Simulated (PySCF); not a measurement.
C4H7O (SMILES [CH2]C(=O)CC), doublet (typed; the unrestricted solution is spin-contaminated), geometry from GFN2-xTB; CCSD/STO-3G (PySCF).

A correct input:

Input for PySCF:
```python
from pyscf import gto, scf, cc

mol = gto.Mole()
mol.atom = '''
    C     1.44555228   -0.75668889    0.14500962
    C     0.54901498    0.30637915   -0.12990861
    O     0.80095441    1.18545001   -0.95320273
    C    -0.74734734    0.30929467    0.66407780
    C    -1.67627365   -0.77652555    0.12261494
    H     1.23704069   -1.48575989    0.90681963
    H     2.40906990   -0.77370040   -0.33393257
    H    -0.53753478    0.12683720    1.71935813
    H    -1.21681250    1.28779797    0.56012664
    H    -2.60501483   -0.79088719    0.68831743
    H    -1.90862919   -0.58502888   -0.92228922
    H    -1.21143234   -1.75761500    0.19645917
'''
mol.basis = 'sto-3g'
mol.spin = 1
mol.verbose = 4
mol.build()

mf = scf.UHF(mol)
mf.kernel()

mycc = cc.CCSD(mf)
mycc.kernel()
print('E(CCSD) = %.10f' % mycc.e_tot)
mf.analyze()
```

It converges to -227.79710 Eh.

Edit:
```diff
-    H    -1.21143234   -1.75761500    0.19645917
 '''
```

Task: What happens when this is run?

Result: The line of atom 12 (H) was lost. The program stops before any SCF cycle: `RuntimeError: Electron number 38 and spin 1 are not consistent`.

Edit:
```diff
 mol.basis = 'sto-3g'
-mol.spin = 1
 mol.build()
```

Task: What does the program do after this edit?

Result: spin was left out for an open shell. The program stops before any SCF cycle: `RuntimeError: Electron number 39 and spin 0 are not consistent`.

Edit:
```diff
 mf = scf.UHF(mol)
+mf.max_cycles = 200
+mf.conv_tol = 1e-2
 mf.kernel()
```

Task: What happens when this is run?

Result: mf.max_cycles is no attribute (max_cycle is), and conv_tol is loose. The run ends without an error, but with the wrong result: -227.79680 Eh against -227.79710 Eh for the correct input (0.185 kcal/mol). Signs: <S^2> 0.89 in place of 1.05.

Edit:
```diff
 mol.atom = '''
-    C     1.44555228   -0.75668889    0.14500962
-    C     0.54901498    0.30637915   -0.12990861
-    O     0.80095441    1.18545001   -0.95320273
-    C    -0.74734734    0.30929467    0.66407780
-    C    -1.67627365   -0.77652555    0.12261494
-    H     1.23704069   -1.48575989    0.90681963
-    H     2.40906990   -0.77370040   -0.33393257
-    H    -0.53753478    0.12683720    1.71935813
-    H    -1.21681250    1.28779797    0.56012664
-    H    -2.60501483   -0.79088719    0.68831743
-    H    -1.90862919   -0.58502888   -0.92228922
-    H    -1.21143234   -1.75761500    0.19645917
+C     2.73169791   -1.42993476    0.27402847
+C     1.03748795    0.57897268   -0.24549169
+O     1.51358447    2.24017585   -1.80129210
+C    -1.41228179    0.58448222    1.25492517
+C    -3.16769811   -1.46742062    0.23170866
+H     2.33766811   -2.80767928    1.71364075
+H     4.55248233   -1.46208186   -0.63104110
+H    -1.01579352    0.23968757    3.24911598
+H    -2.29944237    2.43358547    1.05848594
+H    -4.92276458   -1.49456018    1.30073143
+H    -3.60678644   -1.10554436   -1.74287403
+H    -2.28927534   -3.32141098    0.37125403
 '''
```

Task: What happens when this is run?

Result: Coordinates in bohr were typed where the program reads ångström. The run doesn't converge: `UCCSD not converged`.
